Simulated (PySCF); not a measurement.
Intended: Te (SMILES [Te]), triplet (core potentials on Te), HF/def2-TZVP run with PySCF.

PySCF was given this input:
```python
from pyscf import gto, scf

mol = gto.M(
    atom='''
Te    0.000000    0.000000    0.000000
''',
    basis='def2-tzvp',
    ecp={'Te': 'def2-tzvp'},
    charge=0,
    spin=2,
    verbose=4,
)

mf = scf.RHF(mol)
mf.kernel()
```

Output, abridged:

```
PySCF version 2.14.0

[INPUT] verbose = 4
[INPUT] num. atoms = 1
[INPUT] num. electrons = 24
[INPUT] charge = 0
[INPUT] spin (= nelec alpha-beta = 2S) = 2
[INPUT] symmetry False subgroup None
[INPUT] Mole.unit = angstrom
[INPUT] Symbol           X                Y                Z      unit          X                Y                Z       unit  Magmom
[INPUT]  1 Te     0.000000000000   0.000000000000   0.000000000000 AA    0.000000000000   0.000000000000   0.000000000000 Bohr   0.0

nuclear repulsion = 0
number of shells = 16
number of NR pGTOs = 92
number of NR cGTOs = 50
basis = def2-tzvp
ecp = {'Te': 'def2-tzvp'}

******** <class 'pyscf.scf.rohf.ROHF'> ********
method = ROHF
initial guess = minao
damping factor = 0
level_shift factor = 0
DIIS = <class 'pyscf.scf.diis.CDIIS'>
diis_start_cycle = 1
diis_space = 8
diis_damp = 0
SCF conv_tol = 1e-09
SCF conv_tol_grad = None
SCF max_cycles = 50
direct_scf = True
direct_scf_tol = 1e-13
num. doubly occ = 11  num. singly occ = 2
Set gradient conv threshold to 3.16228e-05
init E= -224.368295512342
  HOMO = -0.879813283558401  LUMO = -0.146667982875125  gap/eV = 19.94990
cycle= 1 E= -266.404137066526  delta_E=  -42  |g|= 2.24  |ddm|= 19.5
  HOMO = -0.0299121307616307  LUMO = 0.260914858828536  gap/eV = 7.91381
cycle= 2 E= -266.886279471857  delta_E= -0.482  |g|= 0.965  |ddm|= 3.34
  HOMO = -0.204649731726753  LUMO = 0.232473299051017  gap/eV = 11.89472
cycle= 3 E= -266.999492030091  delta_E= -0.113  |g|= 0.076  |ddm|= 0.836
  HOMO = -0.195259950714337  LUMO = 0.233906736959338  gap/eV = 11.67822
cycle= 4 E= -267.000615784108  delta_E= -0.00112  |g|= 0.00851  |ddm|= 0.12
  HOMO = -0.193287281530891  LUMO = 0.232564125533888  gap/eV = 11.58801
cycle= 5 E= -267.000667678504  delta_E= -5.19e-05  |g|= 0.00117  |ddm|= 0.0284
  HOMO = -0.194348990262094  LUMO = 0.232385118544088  gap/eV = 11.61203
cycle= 6 E= -267.000668427319  delta_E= -7.49e-07  |g|= 0.000258  |ddm|= 0.00272
  HOMO = -0.194282995874118  LUMO = 0.232357566861038  gap/eV = 11.60948
cycle= 7 E= -267.000668473364  delta_E= -4.6e-08  |g|= 3.04e-05  |ddm|= 0.000703
  HOMO = -0.194286798651821  LUMO = 0.232353529895046  gap/eV = 11.60947
cycle= 8 E= -267.000668474098  delta_E= -7.34e-10  |g|= 1.1e-06  |ddm|= 0.000132
  HOMO = -0.194287197965114  LUMO = 0.232353316379596  gap/eV = 11.60948
Extra cycle  E= -267.000668474099  delta_E= -6.82e-13  |g|= 3.22e-07  |ddm|= 3.41e-06
converged SCF energy = -267.000668474099
```

### Question
Find the mistake and give the fix.

### Answer
A restricted method was typed for an open shell. The run ends without an error, but with the result of another method (restricted open-shell): -267.00067 Eh against -267.00555 Eh for the correct input (3.07 kcal/mol). Signs: <S^2> 2.00 in place of 2.01. Mend: use the unrestricted one.
```diff
-mf = scf.RHF(mol)
+mf = scf.UHF(mol)
 mf.kernel()
```
